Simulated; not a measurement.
Reactions of CH$_{5}$BZn (`C[BH][ZnH]`).

Gas-phase electronic energies from the program, PBE0-D4/def2-TZVP geometries. CCSD(T)/CBS is the MP2 limit (def2-TZVPP, def2-QZVPP) plus CCSD(T) − MP2 in def2-TZVPP, frozen cores. This one scheme is used for every species, atoms too. Double bonds are as drawn, so ΔE can hold a change between cis and trans. Functionals use def2-TZVPP. Open shells (•) are unrestricted, without spin–orbit coupling. Spin–orbit coupling would lower the free atoms: a little for B, C. For Br outer-core shells are correlated without core-valence functions, so the limit isn't a true one: a few kJ/mol of doubt a bond, and 10 to 20 or more in all where bonds break to atoms. Scalar relativity is left out up to krypton. Each species was taken in one conformer, which may not be the lowest.

| reaction | r2SCAN-D4 (kJ/mol) | ωB97X-V (kJ/mol) | B2PLYP (kJ/mol) | CCSD(T)/CBS(def2) (kJ/mol) |
| --- | --- | --- | --- | --- |
| `C[BH][ZnH]` + `OC(F)F` → `FC(F)[O][ZnH]` + `BC` | -105 | -107 | -109 | -107 |
| `C[BH][ZnH]` + `O=CO` → `CBOC=O` + `[ZnH2]` | -141 | -142 | -144 | -140 |
| `C[BH][ZnH]` + `C[SiH2]O` → `C[SiH2][O][ZnH]` + `BC` | -105 | -106 | -110 | -108 |
| `C[BH][ZnH]` + HBr → `[ZnH][Br]` + `BC` | -188 | -189 | -191 | -191 |
| `C[BH][ZnH]` + `CN(C)C` → `CBN(C)C` + `[CH3][ZnH]` | -228 | -220 | -229 | -227 |
| `C[BH][ZnH]` + `NC[SiH3]` → `CBNC[SiH3]` + `[ZnH2]` | -183 | -179 | -182 | -178 |
| `C[BH][ZnH]` → B• + C• + 5 H• + Zn (atom) | 2436 | 2424 | 2383 | 2392 |
| `C[BH][ZnH]` + `NCF` → `CBNCF` + `[ZnH2]` | -165 | -164 | -166 | -162 |
| `C[BH][ZnH]` + `CC/C=C\Br` → `CB/C=C/Br` + `C[CH2][ZnH]` | -62 | -52 | -62 | -57 |
| `C[BH][ZnH]` + HCl → `Cl[BH][ZnH]` + CH₄ | -107 | -104 | -108 | -105 |

Largest T1 diagnostic: 0.017, for Zn (atom).

Wall-clock times of runs on species here (2 to 15 atoms): PBE0-D4/def2-TZVPP single point (24 runs), 0.2 to 5.5 s each on 2 to 4 threads; PBE0-D4/def2-TZVP vibrational analysis (20 runs), 1.5 s to 2.6 min each on 2 to 4 threads, plus one NVIDIA H100 GPU for 2 of the runs. They ran on various AMD EPYC, Arm Neoverse and Intel Xeon processors (where recorded). Some hosts and some GPUs were shared, and the program was a development build.
